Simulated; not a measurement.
# Molecular dynamics of H7N3Si

Input:

```yaml
crystal:
  periodic: [false, false, false]
  atoms:
    - { symbol: Si, position_ang: [-0.061512, -0.103531, -0.039718] }
    - { symbol: "N", position_ang: [-0.082087, -0.062297, 1.630662] }
    - { symbol: H, position_ang: [0.36956, 0.909917, 1.726521] }
    - { symbol: H, position_ang: [0.59072, -0.666164, 2.085077] }
    - { symbol: H, position_ang: [1.292092, -0.10269, -0.585241] }
    - { symbol: "N", position_ang: [-0.779949, 1.471218, -0.532816] }
    - { symbol: H, position_ang: [-0.511458, 1.816114, -1.471815] }
    - { symbol: H, position_ang: [-1.831433, 1.516362, -0.445176] }
    - { symbol: "N", position_ang: [-0.969322, -1.469676, -0.450054] }
    - { symbol: H, position_ang: [-1.839363, -1.685452, 0.031336] }
    - { symbol: H, position_ang: [-0.479211, -2.216086, -1.045099] }
basis:
  gaussian: { orbitals: STO-3G }
hamiltonian:
  xc: { name: BHLYP }
md:
  timestep: 0.5
  n_steps: 166
  ensemble: nvt_langevin
  temperature: 500.0
  initial_velocities: maxwell_boltzmann
  seed: 289911
  friction: 0.05
  temperature_schedule:
    - { n_steps: 41, end_temperature: 500.0 }
    - { n_steps: 125, end_temperature: 1000.0 }
```

Command:

```bash
$ dft run input.yaml --threads 1 --pin off --max-ram 2048MiB --backend cpu --events-out ev --progress --plain --runs-dir out
```

It goes on from the last frame of an earlier run, with new velocities.

Output, in part (one step line in 3, the closing report, with atoms numbered from 0):

```
md step     0: t =     0.00 fs  T =   454.5 K (target 500.0 K)  F+E_penalty+E_count = -12308.61849306 eV  E_kin = 0.646300 eV  (19 SCF iters)
md step     3: t =     1.50 fs  T =   324.8 K (target 500.0 K)  F+E_penalty+E_count = -12308.57813429 eV  E_kin = 0.461788 eV  (24 SCF iters)
md step     6: t =     3.00 fs  T =   345.9 K (target 500.0 K)  F+E_penalty+E_count = -12308.50250090 eV  E_kin = 0.491871 eV  (24 SCF iters)
md step     9: t =     4.50 fs  T =   504.1 K (target 500.0 K)  F+E_penalty+E_count = -12308.73600941 eV  E_kin = 0.716785 eV  (24 SCF iters)
md step    12: t =     6.00 fs  T =   550.6 K (target 500.0 K)  F+E_penalty+E_count = -12308.85501883 eV  E_kin = 0.782944 eV  (24 SCF iters)
md step    15: t =     7.50 fs  T =   550.2 K (target 500.0 K)  F+E_penalty+E_count = -12308.89613942 eV  E_kin = 0.782237 eV  (21 SCF iters)
md step    18: t =     9.00 fs  T =   670.9 K (target 500.0 K)  F+E_penalty+E_count = -12309.07053271 eV  E_kin = 0.953885 eV  (24 SCF iters)
md step    21: t =    10.50 fs  T =   570.0 K (target 500.0 K)  F+E_penalty+E_count = -12309.06545661 eV  E_kin = 0.810488 eV  (23 SCF iters)
md step    24: t =    12.00 fs  T =   386.3 K (target 500.0 K)  F+E_penalty+E_count = -12308.91503754 eV  E_kin = 0.549282 eV  (23 SCF iters)
md step    27: t =    13.50 fs  T =   415.3 K (target 500.0 K)  F+E_penalty+E_count = -12308.88134109 eV  E_kin = 0.590494 eV  (23 SCF iters)
md step    30: t =    15.00 fs  T =   397.7 K (target 500.0 K)  F+E_penalty+E_count = -12308.94955767 eV  E_kin = 0.565520 eV  (24 SCF iters)
md step    33: t =    16.50 fs  T =   404.4 K (target 500.0 K)  F+E_penalty+E_count = -12308.84717253 eV  E_kin = 0.575014 eV  (21 SCF iters)
md step    36: t =    18.00 fs  T =   485.1 K (target 500.0 K)  F+E_penalty+E_count = -12308.83565055 eV  E_kin = 0.689718 eV  (24 SCF iters)
md step    39: t =    19.50 fs  T =   496.5 K (target 500.0 K)  F+E_penalty+E_count = -12308.80180352 eV  E_kin = 0.705939 eV  (23 SCF iters)
md step    42: t =    21.00 fs  T =   377.7 K (target 502.0 K)  F+E_penalty+E_count = -12308.60678402 eV  E_kin = 0.537025 eV  (23 SCF iters)
md step    45: t =    22.50 fs  T =   447.6 K (target 514.0 K)  F+E_penalty+E_count = -12308.72913253 eV  E_kin = 0.636368 eV  (23 SCF iters)
md step    48: t =    24.00 fs  T =   458.2 K (target 526.0 K)  F+E_penalty+E_count = -12308.73160031 eV  E_kin = 0.651485 eV  (24 SCF iters)
md step    51: t =    25.50 fs  T =   432.0 K (target 538.0 K)  F+E_penalty+E_count = -12308.76012156 eV  E_kin = 0.614203 eV  (21 SCF iters)
md step    54: t =    27.00 fs  T =   557.8 K (target 550.0 K)  F+E_penalty+E_count = -12308.99619859 eV  E_kin = 0.793057 eV  (23 SCF iters)
md step    57: t =    28.50 fs  T =   451.8 K (target 562.0 K)  F+E_penalty+E_count = -12308.93299047 eV  E_kin = 0.642456 eV  (24 SCF iters)
md step    60: t =    30.00 fs  T =   483.9 K (target 574.0 K)  F+E_penalty+E_count = -12308.92218655 eV  E_kin = 0.688034 eV  (22 SCF iters)
md step    63: t =    31.50 fs  T =   601.3 K (target 586.0 K)  F+E_penalty+E_count = -12308.99523536 eV  E_kin = 0.854983 eV  (22 SCF iters)
md step    66: t =    33.00 fs  T =   421.6 K (target 598.0 K)  F+E_penalty+E_count = -12308.81311128 eV  E_kin = 0.599526 eV  (23 SCF iters)
md step    69: t =    34.50 fs  T =   401.8 K (target 610.0 K)  F+E_penalty+E_count = -12308.79401971 eV  E_kin = 0.571258 eV  (23 SCF iters)
md step    72: t =    36.00 fs  T =   500.5 K (target 622.0 K)  F+E_penalty+E_count = -12308.83354459 eV  E_kin = 0.711641 eV  (23 SCF iters)
md step    75: t =    37.50 fs  T =   393.6 K (target 634.0 K)  F+E_penalty+E_count = -12308.61902876 eV  E_kin = 0.559625 eV  (23 SCF iters)
md step    78: t =    39.00 fs  T =   503.7 K (target 646.0 K)  F+E_penalty+E_count = -12308.71938599 eV  E_kin = 0.716173 eV  (23 SCF iters)
md step    81: t =    40.50 fs  T =   559.7 K (target 658.0 K)  F+E_penalty+E_count = -12308.75353880 eV  E_kin = 0.795848 eV  (23 SCF iters)
md step    84: t =    42.00 fs  T =   606.7 K (target 670.0 K)  F+E_penalty+E_count = -12308.70829600 eV  E_kin = 0.862656 eV  (24 SCF iters)
md step    87: t =    43.50 fs  T =   591.1 K (target 682.0 K)  F+E_penalty+E_count = -12308.79841429 eV  E_kin = 0.840438 eV  (24 SCF iters)
md step    90: t =    45.00 fs  T =   582.8 K (target 694.0 K)  F+E_penalty+E_count = -12308.87161018 eV  E_kin = 0.828728 eV  (25 SCF iters)
md step    93: t =    46.50 fs  T =   575.9 K (target 706.0 K)  F+E_penalty+E_count = -12308.82819200 eV  E_kin = 0.818914 eV  (24 SCF iters)
md step    96: t =    48.00 fs  T =   608.1 K (target 718.0 K)  F+E_penalty+E_count = -12308.89313292 eV  E_kin = 0.864579 eV  (24 SCF iters)
md step    99: t =    49.50 fs  T =   482.5 K (target 730.0 K)  F+E_penalty+E_count = -12308.85638892 eV  E_kin = 0.686113 eV  (25 SCF iters)
md step   102: t =    51.00 fs  T =   403.3 K (target 742.0 K)  F+E_penalty+E_count = -12308.86535836 eV  E_kin = 0.573389 eV  (26 SCF iters)
md step   105: t =    52.50 fs  T =   421.6 K (target 754.0 K)  F+E_penalty+E_count = -12308.91595717 eV  E_kin = 0.599493 eV  (24 SCF iters)
md step   108: t =    54.00 fs  T =   515.2 K (target 766.0 K)  F+E_penalty+E_count = -12308.96513006 eV  E_kin = 0.732475 eV  (24 SCF iters)
md step   111: t =    55.50 fs  T =   465.4 K (target 778.0 K)  F+E_penalty+E_count = -12308.83355577 eV  E_kin = 0.661721 eV  (24 SCF iters)
md step   114: t =    57.00 fs  T =   470.6 K (target 790.0 K)  F+E_penalty+E_count = -12308.65402706 eV  E_kin = 0.669111 eV  (24 SCF iters)
md step   117: t =    58.50 fs  T =   554.3 K (target 802.0 K)  F+E_penalty+E_count = -12308.68818393 eV  E_kin = 0.788075 eV  (25 SCF iters)
md step   120: t =    60.00 fs  T =   552.9 K (target 814.0 K)  F+E_penalty+E_count = -12308.70679597 eV  E_kin = 0.786143 eV  (24 SCF iters)
md step   123: t =    61.50 fs  T =   586.1 K (target 826.0 K)  F+E_penalty+E_count = -12308.56450949 eV  E_kin = 0.833330 eV  (25 SCF iters)
md step   126: t =    63.00 fs  T =   484.9 K (target 838.0 K)  F+E_penalty+E_count = -12308.47665988 eV  E_kin = 0.689421 eV  (25 SCF iters)
md step   129: t =    64.50 fs  T =   363.1 K (target 850.0 K)  F+E_penalty+E_count = -12308.36923678 eV  E_kin = 0.516267 eV  (25 SCF iters)
md step   132: t =    66.00 fs  T =   440.0 K (target 862.0 K)  F+E_penalty+E_count = -12308.43650254 eV  E_kin = 0.625559 eV  (24 SCF iters)
md step   135: t =    67.50 fs  T =   886.4 K (target 874.0 K)  F+E_penalty+E_count = -12308.91850643 eV  E_kin = 1.260327 eV  (22 SCF iters)
md step   138: t =    69.00 fs  T =   895.3 K (target 886.0 K)  F+E_penalty+E_count = -12308.94703506 eV  E_kin = 1.272930 eV  (22 SCF iters)
md step   141: t =    70.50 fs  T =  1012.7 K (target 898.0 K)  F+E_penalty+E_count = -12309.04559989 eV  E_kin = 1.439907 eV  (22 SCF iters)
md step   144: t =    72.00 fs  T =   783.1 K (target 910.0 K)  F+E_penalty+E_count = -12308.90435417 eV  E_kin = 1.113450 eV  (23 SCF iters)
md step   147: t =    73.50 fs  T =   882.8 K (target 922.0 K)  F+E_penalty+E_count = -12308.72401181 eV  E_kin = 1.255241 eV  (24 SCF iters)
md step   150: t =    75.00 fs  T =  1110.9 K (target 934.0 K)  F+E_penalty+E_count = -12308.67389631 eV  E_kin = 1.579540 eV  (24 SCF iters)
md step   153: t =    76.50 fs  T =   598.7 K (target 946.0 K)  F+E_penalty+E_count = -12308.26627697 eV  E_kin = 0.851290 eV  (23 SCF iters)
md step   156: t =    78.00 fs  T =   638.3 K (target 958.0 K)  F+E_penalty+E_count = -12308.24793198 eV  E_kin = 0.907532 eV  (24 SCF iters)
md step   159: t =    79.50 fs  T =   681.8 K (target 970.0 K)  F+E_penalty+E_count = -12308.39917700 eV  E_kin = 0.969432 eV  (24 SCF iters)
md step   162: t =    81.00 fs  T =   842.3 K (target 982.0 K)  F+E_penalty+E_count = -12308.36709423 eV  E_kin = 1.197588 eV  (24 SCF iters)
md step   165: t =    82.50 fs  T =   954.4 K (target 994.0 K)  F+E_penalty+E_count = -12308.49167527 eV  E_kin = 1.357090 eV  (23 SCF iters)
md step   166: t =    83.00 fs  T =  1118.6 K (target 998.0 K)  F+E_penalty+E_count = -12308.67074702 eV  E_kin = 1.590432 eV  (20 SCF iters)
Total energy: -12308.67088837 eV, -452.3353120309 hartree
Atom 0 at     0.090656    -0.088253    -0.111257 Å, force    -0.487245     1.900540     3.492758 eV/Å
Atom 1 at    -0.000535     0.009482     1.656494 Å, force     2.749775     2.648806    -2.737830 eV/Å
Atom 2 at     0.156774     0.931687     2.082469 Å, force     0.427617     0.246388    -0.545627 eV/Å
Atom 3 at    -0.606931    -0.397765     2.279091 Å, force    -3.078263    -2.700212     1.881609 eV/Å
Atom 4 at     1.439726     0.089081    -0.363052 Å, force     1.417990    -0.218669    -0.927191 eV/Å
Atom 5 at    -0.640577     1.389036    -0.673076 Å, force    -0.352294    -0.552195     0.012877 eV/Å
Atom 6 at    -0.425901     1.770095    -1.600490 Å, force     0.219688    -0.156867    -0.212581 eV/Å
Atom 7 at    -1.649622     1.519033    -0.521361 Å, force    -0.055505    -0.036495     0.054751 eV/Å
Atom 8 at    -0.490402    -1.603468    -0.488049 Å, force    -1.190076    -0.111808    -0.708719 eV/Å
Atom 9 at    -1.494441    -1.767446    -0.304808 Å, force     0.880517    -0.808381    -0.337475 eV/Å
Atom 10 at     0.099805    -2.387624    -0.763107 Å, force    -0.532204    -0.211108     0.027428 eV/Å
Dipole moment:    -0.349526    -0.154262    -0.287877 e Å
```

All steps were run. The schedule's set-point averaged 834 K over the second half and the system 648 K, so it lags behind the ramp. A run of 0.083 ps of so small a system gives no equilibrium averages. Limits of this set-up: minimal basis.

The same pairs are bonded in the first frame and the last. Pairs count as bonded within 1.25 times the sum of covalent radii (0.12 Å more for H–H).

Last frame:

```xyz
11
Properties=species:S:1:pos:R:3
Si 0.091 -0.088 -0.111
N -0.001 0.009 1.657
H 0.157 0.932 2.083
H -0.607 -0.398 2.279
H 1.440 0.089 -0.363
N -0.641 1.389 -0.673
H -0.426 1.770 -1.601
H -1.650 1.519 -0.521
N -0.490 -1.603 -0.488
H -1.494 -1.767 -0.305
H 0.100 -2.388 -0.763
```

The run took 5 min on 1 thread of Arm Neoverse V1 (shared host), peak memory 0.081 GiB.
